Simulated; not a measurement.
Reaction (cleavage of the Si–Al bond): `[OH][Al]([Cl])[SiH2]Cl` + `CC[NH][GeH3]` → `CC[N]([GeH3])[SiH2]Cl` + `[OH][AlH][Cl]`

Isolated molecules relaxed with PBE0-D4/def2-TZVP; ΔE leaves out vibrations. CCSD(T)/CBS adds triple-zeta CCSD(T) − MP2 to the extrapolated MP2 energy (def2 sets, frozen cores). This one scheme is used for every species. Functionals use def2-TZVPP. For Ge outer-core shells are correlated without core-valence functions, which leaves a few kJ/mol of doubt a bond. Scalar relativity is left out up to krypton. One conformer a species, not always the lowest.

`[OH][Al]([Cl])[SiH2]Cl`:

Cartesian coordinates in Å:
```
O 0.231 1.104 -1.962
Al -0.428 -0.028 -0.900
Cl -1.974 -1.298 -1.523
Si 0.483 -0.124 1.362
Cl -0.514 -1.582 2.433
H -0.043 1.233 -2.869
H 0.316 1.162 2.088
H 1.929 -0.468 1.370
```

`CC[NH][GeH3]`:

```xyz
13

C     0.305   -1.953   -0.391
C    -0.329   -0.685    0.146
N     0.381    0.495   -0.318
Ge   -0.046    2.119    0.430
H     0.260   -1.978   -1.484
H    -0.214   -2.839   -0.018
H     1.355   -2.011   -0.096
H    -0.285   -0.695    1.241
H    -1.399   -0.675   -0.118
H     0.418    0.526   -1.329
H     0.789    3.185   -0.294
H     0.318    2.038    1.921
H    -1.550    2.472    0.311
```

`CC[N]([GeH3])[SiH2]Cl`:

```xyz
16

C    -0.120    1.244   -1.503
C     0.008   -0.233   -1.171
N     0.045   -0.523    0.264
Ge    1.612   -0.110    1.159
Si   -1.386   -0.967    1.066
Cl   -2.661    0.620    1.466
H    -0.152    1.390   -2.585
H     0.729    1.813   -1.115
H    -1.030    1.662   -1.069
H    -0.834   -0.779   -1.612
H     0.911   -0.642   -1.641
H     1.531   -0.767    2.541
H     1.805    1.411    1.306
H     2.761   -0.687    0.313
H    -1.044   -1.555    2.378
H    -2.173   -1.878    0.203
```

`[OH][AlH][Cl]`:

Cartesian coordinates in Å:
```
O -0.418 -1.158 0.380
Al 0.103 0.230 -0.418
Cl 0.619 1.934 0.688
H -0.501 -1.234 1.329
H 0.196 0.228 -1.979
```

```csv
species,PBE0-D4 energy (Eh)
`[OH][Al]([Cl])[SiH2]Cl`,-1529.00178
`CC[NH][GeH3]`,-2213.00752
`CC[N]([GeH3])[SiH2]Cl`,-2963.14157
`[OH][AlH][Cl]`,-778.89142
```

Question: Work out ΔE.

Answer: ΔE = (-2963.14157) + (-778.89142) − (-1529.00178) − (-2213.00752) = -0.02369 Eh = -62.2 kJ/mol. CCSD(T)/CBS gives -77.6 kJ/mol.

Largest T1 diagnostic among the species: 0.011.

From PBE to PBE0 (25 % exact exchange), in def2-TZVPP and without D4, ΔE moves by −6.3 kJ/mol. The D4 term adds −13.9 kJ/mol with B3LYP and −7.8 kJ/mol with PBE0; it sums over pairs of atoms, weighted by their polarisabilities, and B3LYP, whose exchange is more repulsive, gets the larger term.

B3LYP here is the variant with VWN-RPA as its local correlation; programs differ in this.

Wall times of runs on species here (5 to 16 atoms): PBE0-D4/def2-TZVPP single point (4 runs), 0.9 to 4.8 s each on 2 to 4 threads, plus one NVIDIA H100 GPU for one of the runs; CCSD(T)/def2-TZVPP single point (4 runs), 5.5 to 67 s each on 2 to 4 threads, plus one NVIDIA H100 GPU for 2 of the runs; PBE0-D4/def2-TZVP relaxation (4 runs), 6.5 to 95 s each on 2 to 4 threads, plus one NVIDIA H100 GPU for 2 of the runs; PBE0-D4/def2-TZVP vibrational analysis (4 runs), 18 s to 1.8 min each on 2 to 4 threads, plus one NVIDIA H100 GPU for 2 of the runs. The processor was AMD EPYC 7R13 (where recorded). Some hosts and some GPUs were shared with other jobs. The program was a development build.
